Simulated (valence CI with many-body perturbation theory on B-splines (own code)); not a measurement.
Energy levels of Mt103+

Calculated by relativistic CI+MBPT: four valence electrons over a frozen Dirac-Fock core [He], a basis of 11 s, 11 p, 10 d, 8 f, 5 g, 2 h functions for each j, with the one-electron correlation potential Σ1 (screened to all orders), the two-electron term Σ2, the three-electron term Σ3, Breit, model QED; selected single and double excitations, second order for the rest, scaled by the run's own slope (own B-spline code, finite nucleus).

No measured spectrum was set against this ion. As an estimate, large intervals hold to a few tenths of a per cent, small ones and those within an open d or f shell to about a per cent. Among the levels kept, up to 1400 cm⁻¹ of a level comes from second order outside the variational space, and about a tenth of that is noise between levels of different J, which matters for small intervals.

Levels 91 to 135 of 136, with energies above the lowest level, (2s^2 2p1/2^2) J=0. "Leading %" is the weight of the configuration and term that name the level; weights of strongly mixed levels are sums over their largest components and can fall short, so below about 35 % the name and the second component can differ from the true leading terms, or belong to a minority configuration. In the jj column 3d3/2^4 stands for four electrons in 3d with j = 3/2. Lifetimes count E1, E2, E3, M1 and M2 decay at the calculated energies, and are blank where another channel may lead or the interval is too uncertain; long ones can be off by a factor of two.

| No. | Configuration | Term | J | E (Ry) | Leading % | Lifetime | Leading jj |
| --- | --- | --- | --- | --- | --- | --- | --- |
| 91 | 2s.2p2.4f | 3F° | 3 | 2923.9 | 27 | 595 as | 2s 2p1/2^2 4f7/2 (100 %) |
| 92 | 2p4 | 3P | 0 | 2952.8 | 66 | 373 as | 2p3/2^4 (100 %) |
| 93 | 2s2.2p.3p | 3D | 3 | 3009.9 | 99 | 5.88 fs | 2s^2 2p3/2 3p3/2 (99 %) |
| 94 | 2s2.2p.3p | 1P | 1 | 3010.1 | 55 | 5.87 fs | 2s^2 2p3/2 3p3/2 (99 %) |
| 95 | 2s2.2p.3p | 3P | 2 | 3014.0 | 66 | 5.82 fs | 2s^2 2p3/2 3p3/2 (99 %) |
| 96 | 2s2.2p.3p | 1S | 0 | 3017.6 | 66 | 4.99 fs | 2s^2 2p3/2 3p3/2 (99 %) |
| 97 | 2s2.2p.3d | 3D° | 2 | 3020.6 | 52 | 105 as | 2s^2 2p3/2 3d3/2 (98 %) |
| 98 | 2s2.2p.3d | 3F° | 3 | 3021.3 | 53 | 112 as | 2s^2 2p3/2 3d3/2 (98 %) |
| 99 | 2s2.2p.3d | 3P° | 1 | 3022.1 | 53 | 92.5 as | 2s^2 2p3/2 3d3/2 (98 %) |
| 100 | 2s2.2p.3d | 3P° | 0 | 3023.3 | 98 | 115 as | 2s^2 2p3/2 3d3/2 (98 %) |
| 101 | 2s.2p2.3p | 5D° | 3 | 3035.8 | 49 | 4.99 fs | 2s 2p1/2 2p3/2 3p3/2 (100 %) |
| 102 | 2s.2p2.3p | 3P° | 1 | 3037.2 | 28 | 956 as | 2s 2p1/2 2p3/2 3p3/2 (100 %) |
| 103 | 2s.2p2.3p | 3F° | 4 | 3038.2 | 66 | 7.45 fs | 2s 2p1/2 2p3/2 3p3/2 (100 %) |
| 104 | 2s.2p2.3p | 3D° | 2 | 3038.9 | 44 | 1.05 fs | 2s 2p1/2 2p3/2 3p3/2 (100 %) |
| 105 | 2s.2p2.3p | 3P° | 2 | 3040.7 | 46 | 990 as | 2s 2p1/2 2p3/2 3p3/2 (100 %) |
| 106 | 2s.2p2.3p | 3P° | 0 | 3041.1 | 77 | 671 as | 2s 2p1/2 2p3/2 3p3/2 (100 %) |
| 107 | 2s.2p2.3p | 3D° | 3 | 3042.0 | 57 | 1.13 fs | 2s 2p1/2 2p3/2 3p3/2 (100 %) |
| 108 | 2s.2p2.3p | 1P° | 1 | 3042.6 | 43 | 551 as | 2s 2p1/2 2p3/2 3p3/2 (100 %) |
| 109 | 2s.2p2.3d | 5F | 2 | 3045.8 | 42 | 312 as | 2s 2p1/2 2p3/2 3d3/2 (100 %) |
| 110 | 2s.2p2.3d | 5F | 3 | 3046.4 | 43 | 388 as | 2s 2p1/2 2p3/2 3d3/2 (100 %) |
| 111 | 2s.2p2.3d | 5D | 1 | 3046.6 | 44 | 380 as | 2s 2p1/2 2p3/2 3d3/2 (100 %) |
| 112 | 2s.2p2.3d | 5D | 0 | 3047.4 | 81 | 1.26 fs | 2s 2p1/2 2p3/2 3d3/2 (100 %) |
| 113 | 2s.2p2.3d | 3G | 4 | 3048.5 | 33 | 1.77 fs | 2s 2p1/2 2p3/2 3d3/2 (100 %) |
| 114 | 2s.2p2.3d | 3D | 3 | 3049.3 | 35 | 100 as | 2s 2p1/2 2p3/2 3d3/2 (100 %) |
| 115 | 2s.2p2.3p | 3D° | 3 | 3050.0 | 47 | 615 as | 2s 2p1/2 2p3/2 3p3/2 (100 %) |
| 116 | 2s.2p2.3d | 3D | 2 | 3050.2 | 36 | 93.5 as | 2s 2p1/2 2p3/2 3d3/2 (100 %) |
| 117 | 2s.2p2.3p | 3D° | 2 | 3050.4 | 37 | 524 as | 2s 2p1/2 2p3/2 3p3/2 (100 %) |
| 118 | 2s.2p2.3d | 3P | 1 | 3051.6 | 35 | 88.8 as | 2s 2p1/2 2p3/2 3d3/2 (100 %) |
| 119 | 2s.2p2.3p | 3P° | 0 | 3052.4 | 79 | 962 as | 2s 2p1/2 2p3/2 3p3/2 (100 %) |
| 120 | 2s.2p2.3p | 1D° | 2 | 3052.4 | 44 | 624 as | 2s 2p1/2 2p3/2 3p3/2 (100 %) |
| 121 | 2s.2p2.3p | 3S° | 1 | 3053.0 | 34 | 599 as | 2s 2p1/2 2p3/2 3p3/2 (100 %) |
| 122 | 2s.2p2.3p | 3P° | 1 | 3053.4 | 49 | 983 as | 2s 2p1/2 2p3/2 3p3/2 (99 %) |
| 123 | 2s.2p2.3d | 3G | 3 | 3059.0 | 49 | 623 as | 2s 2p1/2 2p3/2 3d3/2 (100 %) |
| 124 | 2s.2p2.3d | 3F | 2 | 3059.0 | 67 | 414 as | 2s 2p1/2 2p3/2 3d3/2 (100 %) |
| 125 | 2s.2p2.3d | 3D | 1 | 3060.2 | 33 | 199 as | 2s 2p1/2 2p3/2 3d3/2 (100 %) |
| 126 | 2s.2p2.3d | 3F | 2 | 3061.3 | 31 | 81.4 as | 2s 2p1/2 2p3/2 3d3/2 (100 %) |
| 127 | 2s.2p2.3d | 3D | 1 | 3061.3 | 53 | 94.0 as | 2s 2p1/2 2p3/2 3d3/2 (99 %) |
| 128 | 2s.2p2.3d | 3P | 0 | 3062.3 | 76 | 73.0 as | 2s 2p1/2 2p3/2 3d3/2 (99 %) |
| 129 | 2s2.2p.3d | 3F° | 4 | 3063.2 | 99 | 57.6 fs | 2s^2 2p3/2 3d5/2 (99 %) |
| 130 | 2s2.2p.3d | 1D° | 2 | 3064.8 | 45 | 182 as | 2s^2 2p3/2 3d5/2 (98 %) |
| 131 | 2s2.2p.3d | 3D° | 3 | 3066.3 | 69 | 80.9 as | 2s^2 2p3/2 3d5/2 (99 %) |
| 132 | 2s2.2p.5s | 3P° | 1 | 3068.3 | 31 | 211 as | 2s^2 2p3/2 3d5/2 (52 %) |
| 133 | 2s2.2p.5s | 3P° | 0 | 3068.3 | 100 | 1.40 fs | 2s^2 2p1/2 5s (100 %) |
| 134 | 2s2.2p.5s | 3P° | 1 | 3068.4 | 35 | 226 as | 2s^2 2p1/2 5s (53 %) |
| 135 | 2s2.2p.5p | 3D | 1 | 3070.4 | 74 | 1.77 fs | 2s^2 2p1/2 5p1/2 (99 %) |

Where two levels of one J and parity lie close, their mixing, g and order are uncertain.

The run behind this took 1.7 min (wall time) on one thread of Arm Neoverse V1. The host was shared with other jobs, which can slow a run.
